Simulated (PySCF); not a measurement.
A species of formula C4H14Si3 has this rotational fingerprint, computed with PBE0/pcSseg-1 in PySCF (dipole) on a GFN2-xTB geometry, gas phase:

| Quantity | Value |
| --- | --- |
| Rotational constants | A = 1306, B = 1091, C = 704.1 MHz |
| Dipole components | \|μa\| = 0.21 D, \|μb\| = 0.20 D, \|μc\| = 0.07 D |
| Inertial defect | -132.21 u·Å² |
| κ | 0.29 |

Task: Which structure is it? (One computed conformer of each.)
A. `[CH3:1]/[CH:2]=[CH:3]\[SiH2:4][Si@H:5]([CH3:6])[SiH3:7]` with C2–C3–Si4–Si5 -70°, C3–Si4–Si5–C6 99°
B. `[SiH3:1][CH2:2][C@H:3]1[CH2:4][SiH2:5][CH2:6][SiH2:7]1` with Si1–C2–C3–C4 168°, C2–C3–C4–Si5 170°, C3–C4–Si5–C6 -33°, C4–Si5–C6–Si7 9°, Si5–C6–Si7–C3 11°
C. `[CH3:1][SiH2:2][CH2:3]/[CH:4]=[CH:5]/[SiH2:6][SiH3:7]` with C1–Si2–C3–C4 -57°, Si2–C3–C4–C5 104°, C4–C5–Si6–Si7 111°
D. `[CH3:1][SiH2:2][CH2:3]/[C:4]([SiH3:5])=[CH:6]\[SiH3:7]` with C1–Si2–C3–C4 -50°, Si2–C3–C4–Si5 -74°
E. `[CH3:1][Si@:2]1([SiH3:3])[CH2:4][CH2:5][CH2:6][SiH2:7]1` with C1–Si2–C4–C5 -147°, Si2–C4–C5–C6 55°, C4–C5–C6–Si7 -52°, C5–C6–Si7–Si2 24°
F. `[CH3:1][Si@@H:2]1[CH2:3][C@H:4]([CH2:5][SiH3:6])[SiH2:7]1` with C3–C4–C5–Si6 174°, C1–Si2–C3–C4 -134°, Si2–C3–C4–C5 145°, C3–C4–Si7–Si2 -14°, C1–Si2–Si7–C4 123°

Result: D. It is C[SiH2]C/C([SiH3])=C\[SiH3], an asymmetric top, point group C1. The candidates at the same level (rigid rotor, commonest isotopes):

| SMILES | A (MHz) | B (MHz) | C (MHz) | μa (D) | μb (D) | μc (D) | Δ (u·Å²) | point group | rotor |
| --- | --- | --- | --- | --- | --- | --- | --- | --- | --- |
| C[SiH2]C/C([SiH3])=C\[SiH3] | 1306 | 1091 | 704.1 | 0.21 | 0.20 | 0.07 | -132.21 | C1 | asymmetric top |
| C/C=C\[SiH2][Si@H](C)[SiH3] | 1533 | 897.2 | 824.0 | 0.43 | 0.26 | 1.13 | -279.71 | C1 | asymmetric top |
| [SiH3]C[C@H]1C[SiH2]C[SiH2]1 | 2944 | 767.4 | 648.9 | 0.43 | 0.34 | 0.21 | -51.39 | C1 | asymmetric top |
| C[Si@@H]1C[C@H](C[SiH3])[SiH2]1 | 3449 | 658.8 | 605.5 | 0.98 | 0.70 | 0.37 | -78.97 | C1 | near-prolate asymmetric top |
| C[SiH2]C/C=C/[SiH2][SiH3] | 2193 | 612.4 | 503.0 | 0.95 | 0.05 | 0.25 | -50.96 | C1 | asymmetric top |
| C[Si@]1([SiH3])CCC[SiH2]1 | 1830 | 964.4 | 916.6 | 0.40 | 0.19 | 0.96 | -248.82 | C1 | asymmetric top |

`[SiH3]C[C@H]1C[SiH2]C[SiH2]1` has A 125 % too high; `C[SiH2]C/C=C/[SiH2][SiH3]` has A 68 % too high; `C[Si@]1([SiH3])CCC[SiH2]1` has A 40 % too high; `C/C=C\[SiH2][Si@H](C)[SiH3]` has B 18 % too low; `C[Si@@H]1C[C@H](C[SiH3])[SiH2]1` has A 164 % too high. No structure here is proved a minimum.

Cost: 6 timed runs behind this (PBE0/pcSseg-1 NMR shielding; inputs of 21 atoms) took 36 to 92 s of wall time each (median 68 s), on one thread of various Arm Neoverse and Intel Xeon processors. The hosts were shared with other jobs, which can slow a run.
